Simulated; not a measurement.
One change: `B[CH2][GeH2][NH2]` becomes `[NH2][GeH2][CH2]F`.

PBE0-D4/def2-TZVP geometries, multiplicity 1. Each molecule was computed in one conformer, which needn't be the lowest.

Scalar relativity is left out up to krypton.

| property | `B[CH2][GeH2][NH2]` |
| --- | --- |
| HOMO–LUMO gap (PBE0/def2-TZVPP) / eV | 6.56 |
| HOMO energy (PBE0/def2-TZVPP) / eV | -7.46 |
| LUMO energy (PBE/def2-TZVPP) / eV | -1.86 |
| LUMO energy (PBE0/def2-TZVPP) / eV | -0.90 |
| LUMO energy (ωB97M-V/def2-TZVPP) / eV | 0.98 |
| HOMO–LUMO gap (ωB97M-V/def2-TZVPP) / eV | 10.76 |

Task: What does the change do to each property? (Estimate.)

Result: the program gave:
| property | `[NH2][GeH2][CH2]F` | shift |
| --- | --- | --- |
| HOMO–LUMO gap (PBE0/def2-TZVPP) / eV | 7.72 | 1.16 |
| HOMO energy (PBE0/def2-TZVPP) / eV | -7.24 | 0.22 |
| LUMO energy (PBE/def2-TZVPP) / eV | -0.38 | 1.48 |
| LUMO energy (PBE0/def2-TZVPP) / eV | 0.48 | 1.38 |
| LUMO energy (ωB97M-V/def2-TZVPP) / eV | 2.05 | 1.07 |
| HOMO–LUMO gap (ωB97M-V/def2-TZVPP) / eV | 11.61 | 0.85 |

With PBE0 the HOMO rises by 0.22 eV and the LUMO rises by 1.38 eV, so the gap widens by about 1.16 eV. PBE moves the HOMO by 0.26 eV and ωB97M-V by 0.22 eV.

Positive LUMOs are unbound, so they and the gaps depend on the basis.

Wall times of runs on species here (10 to 12 atoms): PBE0-D4/def2-TZVPP single point (2 runs), 2.4 to 3.2 s each; B97M-V/def2-TZVPP single point, 8 s; wB97M-V/def2-TZVPP single point (2 runs), 9.5 to 13 s each; PBE0-D4/def2-TZVP relaxation (2 runs), 19 to 25 s each; PBE0-D4/def2-TZVP vibrational analysis, 1.9 min. They ran on 4 threads of Arm Neoverse V1. The hosts were shared, and the program was a development build.
